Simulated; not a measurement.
Reactions of `[SiH3][SnH2][SiH3]`.

Gas-phase electronic energies from the program, PBE0-D4/def2-TZVP geometries. CCSD(T)/CBS adds triple-zeta CCSD(T) − MP2 to the extrapolated MP2 energy (def2 sets, frozen cores). This one scheme is used for every species. Elements past krypton have def2 core potentials. For Br, Ga, Se, Sn outer-core shells are correlated without core-valence functions, which leaves a few kJ/mol of doubt a bond. Scalar relativity is left out up to krypton. One conformer a species, not always the lowest.

| reaction | HF/CBS(def2) (eV) | CCSD/CBS(def2) (eV) | MP2/CBS(def2) (eV) | CCSD(T)/CBS(def2) (eV) |
| --- | --- | --- | --- | --- |
| `[SiH3][SnH2][SiH3]` + `O[CH2][AlH][Cl]` → `[SiH3]O[CH2][AlH][Cl]` + `[SiH3][SnH3]` | -0.79 | -0.65 | -0.66 | -0.64 |
| `[SiH3][SnH2][SiH3]` + `C[O][Ga]([OH])[Br]` → `C[O][Ga]([Br])[O][SiH3]` + `[SiH3][SnH3]` | -1.01 | -0.69 | -0.65 | -0.66 |
| `[SiH3][SnH2][SiH3]` + `CNC(N)=O` → `NC(=O)N[SiH3]` + `[CH3][SnH2][SiH3]` | -0.79 | -0.77 | -0.85 | -0.77 |
| `[SiH3][SnH2][SiH3]` + `[OH][Al]([OH])[Br]` → `[OH][Al]([Br])[O][SiH3]` + `[SiH3][SnH3]` | -1.12 | -0.79 | -0.75 | -0.75 |
| `[SiH3][SnH2][SiH3]` + `[F][Ga]([F])[Cl]` → `[SiH3][SnH2][Cl]` + `[F][Ga]([F])[SiH3]` | 0.03 | 0.00 | 0.04 | 0.01 |
| `[SiH3][SnH2][SiH3]` + `ClCC(Cl)Cl` → `[SiH3][SnH2][CH2]Cl` + `[SiH3]C(Cl)Cl` | 0.39 | 0.38 | 0.36 | 0.38 |
| `[SiH3][SnH2][SiH3]` + `CC[SeH]` → `CC[Se][SiH3]` + `[SiH3][SnH3]` | -0.35 | -0.27 | -0.31 | -0.27 |
| `[SiH3][SnH2][SiH3]` + `O[Si]O` → `O[Si]O[SiH3]` + `[SiH3][SnH3]` | -0.98 | -0.67 | -0.64 | -0.64 |
| `[SiH3][SnH2][SiH3]` + `B[SiH](C)[SiH3]` → `[BH2][SnH2][SiH3]` + `C[SiH]([SiH3])[SiH3]` | 0.17 | 0.17 | 0.18 | 0.17 |
| `[SiH3][SnH2][SiH3]` + `CC(N)S` → `NC(S)C[SiH3]` + `[SiH3][SnH3]` | 0.39 | 0.41 | 0.40 | 0.40 |

Largest T1 diagnostic: 0.015, for `O[Si]O`.

Wall times of runs on species here (4 to 14 atoms): PBE0-D4/def2-TZVP relaxation (26 runs), 5.5 to 92 s each on 2 to 4 threads, plus one NVIDIA H100 GPU for 2 of the runs; PBE0-D4/def2-TZVP vibrational analysis (21 runs), 16 s to 9.2 min each on 2 to 4 threads, plus one NVIDIA H100 GPU for one of the runs. They ran on various AMD EPYC, Arm Neoverse and Intel Xeon processors (where recorded). Some hosts and some GPUs were shared with other jobs. The program was a development build.
